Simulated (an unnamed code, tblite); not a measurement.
Removing an electron: [CrO(cat)2]- (C₁₂H₈CrO₅⁻). The state is a doublet with charge -1. Geometry: PBE-D4/def2-SVP. The unnamed code, gas phase; energy differences of separate SCF runs; the oxidised species is a triplet (the singlet lies 1.60 eV higher at PBE0-D4/def2-TZVP).

```xyz
26

Cr    0.149   -1.064    0.013
O     0.364   -2.616    0.032
O    -0.840   -0.616    1.552
C    -2.151   -0.467    1.332
C    -3.128   -0.242    2.314
C    -4.474   -0.091    1.917
C    -4.833   -0.159    0.561
C    -3.856   -0.379   -0.433
C    -2.516   -0.536   -0.046
O    -1.481   -0.737   -0.870
H    -2.825   -0.188    3.371
H    -5.248    0.082    2.682
H    -5.888   -0.038    0.267
H    -4.116   -0.430   -1.501
O     0.983   -0.399   -1.539
C     2.201    0.112   -1.328
C     3.080    0.578   -2.318
C     4.332    1.100   -1.930
C     4.692    1.166   -0.573
C     3.809    0.711    0.429
C     2.567    0.179    0.051
O     1.626   -0.282    0.882
H     2.778    0.519   -3.375
H     5.031    1.461   -2.701
H     5.672    1.579   -0.286
H     4.072    0.755    1.497
```

The xTB rows come from tblite. Single mean-field runs in def2-TZVP are fitted with def2-universal-jkfit.

```tsv
level	−HOMO (eV)	vertical IE (eV)	−LUMO (eV)	HOMO–LUMO gap (eV)
GFN1-xTB	–	9.66	–	–
GFN2-xTB	–	8.52	–	–
PBE-D4/def2-TZVP	1.34	3.33	0.14	1.21
r2SCAN-D4/def2-TZVP	1.51	3.40	0.09	1.42
PBE0-D4/def2-TZVP	2.32	3.67	-0.69	3.01
```

  HOMO and LUMO are the levels of the spin that leaves or enters (xTB has no such levels and no spin-polarisation term). Other spin states of the ions may lie lower, which would lower the ionisation energy or raise the affinity. Raw xTB energy differences between charge states are shifted by several eV; the methods need an empirical correction for them.

Time and hardware: 10 timed runs behind this (inputs of 26 atoms), on 1 to 2 threads of AMD EPYC 7R13, plus one NVIDIA H100 GPU for 6 of the runs. Among them: PBE0-D4/def2-TZVP single point in the unnamed code (2 runs), 12 to 15 s each on one NVIDIA H100 GPU, with 2 threads. The hosts and some GPUs were shared with other jobs. The unnamed code was a development build.
